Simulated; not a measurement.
Saddle point of CH7FOSi, closed shell (CH₆OSi ([CH3][SiH2][OH]) + HF → CH₅FSi ([CH3][SiH2][F]) + H₂O; bonds formed: Si1–F7, O2–H6; bonds broken: Si1–O2, H6–F7), PBE0-D4/def2-TZVP structure:

Si1  (-0.234, 0.249, -0.572)
O2  (0.930, 1.012, 0.651)
H3  (0.350, -0.435, -1.752)
H4  (-1.525, 0.962, -0.683)
C5  (-0.647, -1.212, 0.551)
H6  (1.148, 1.692, -0.164)
F7  (0.584, 1.859, -1.317)
H8  (1.645, 0.463, 0.985)
H9  (0.216, -1.853, 0.758)
H10  (-1.387, -1.836, 0.038)
H11  (-1.081, -0.901, 1.505)
(Å)

Energies are electronic, without zero-point energy. Barriers and step energies count from the start structure reached by relaxing down the imaginary mode; all methods use the PBE0-D4 structures, on which another method's saddle can fall below an end. Program: an electronic-structure code. Basis: def2-TZVPP, with def2-QZVPP for the basis limit. Cores are frozen in the correlated methods. B3LYP uses VWN-RPA correlation. Extrapolation: Hartree–Fock as exp(−7.88 √X), correlation as X^−2.97.

```json
{"method": "SPW92", "barrier (kcal/mol)": "17.41", "step energy (kcal/mol)": "-2.45"}
{"method": "PBE-D4", "barrier (kcal/mol)": "23.59", "step energy (kcal/mol)": "-4.95"}
{"method": "BLYP-D4", "barrier (kcal/mol)": "26.67", "step energy (kcal/mol)": "-5.83"}
{"method": "r2SCAN-D4", "barrier (kcal/mol)": "25.08", "step energy (kcal/mol)": "-5.93"}
{"method": "B97M-V", "barrier (kcal/mol)": "?", "step energy (kcal/mol)": "-7.15"}
{"method": "PBE0-D4", "barrier (kcal/mol)": "26.51", "step energy (kcal/mol)": "-4.96"}
{"method": "B3LYP-D4", "barrier (kcal/mol)": "28.50", "step energy (kcal/mol)": "-5.79"}
{"method": "r2SCAN0-D4", "barrier (kcal/mol)": "27.24", "step energy (kcal/mol)": "-5.63"}
{"method": "BHLYP-D4", "barrier (kcal/mol)": "?", "step energy (kcal/mol)": "-6.14"}
{"method": "CAM-B3LYP-D4", "barrier (kcal/mol)": "27.75", "step energy (kcal/mol)": "-5.71"}
{"method": "wB97X-V", "barrier (kcal/mol)": "27.24", "step energy (kcal/mol)": "-6.11"}
{"method": "wB97M-V", "barrier (kcal/mol)": "26.28", "step energy (kcal/mol)": "-6.16"}
{"method": "B2PLYP", "barrier (kcal/mol)": "28.78", "step energy (kcal/mol)": "-5.97"}
{"method": "PBE-QIDH", "barrier (kcal/mol)": "28.07", "step energy (kcal/mol)": "-5.09"}
{"method": "RPA on PBE", "barrier (kcal/mol)": "?", "step energy (kcal/mol)": "-6.51"}
{"method": "HF", "barrier (kcal/mol)": "39.71", "step energy (kcal/mol)": "-8.02"}
{"method": "MP2", "barrier (kcal/mol)": "28.29", "step energy (kcal/mol)": "-5.31"}
{"method": "CCSD", "barrier (kcal/mol)": "30.67", "step energy (kcal/mol)": "-6.16"}
{"method": "CCSD(T)", "barrier (kcal/mol)": "28.90", "step energy (kcal/mol)": "-5.83"}
```

**Question.** Fill in the withheld barriers. (To be estimated.)

**Answer.** By the calculation: B97M-V 28.16; RPA on PBE 28.09; BHLYP-D4 31.37 kcal/mol. Each is the energy of the saddle less that of the start structure, by the same method.

For comparison, the barrier by CCSD(T) at an estimated basis limit (MP2 extrapolated from triple and quadruple zeta, plus CCSD(T) − MP2 in triple zeta) is 28.80 kcal/mol.

The T1 diagnostic stays at or below 0.012.

Steps of this kind, hydrogen fluoride cutting a network bond, underlie vapour etching and the fluorination step of atomic layer etching.

Labels in which every atom is bracketed show which atoms are joined, not bond orders.

For scale, one of the runs: CCSD(T)/def2-TZVPP, 233 basis functions, launched by `dft run in.yaml --threads 4 --pin off --events-out ev --progress --plain --max-ram 9574MiB`. Time: 94 s of wall clock on 4 CPU threads of an Arm Neoverse V1; the host was shared. Peak host memory: 4.2 GiB.
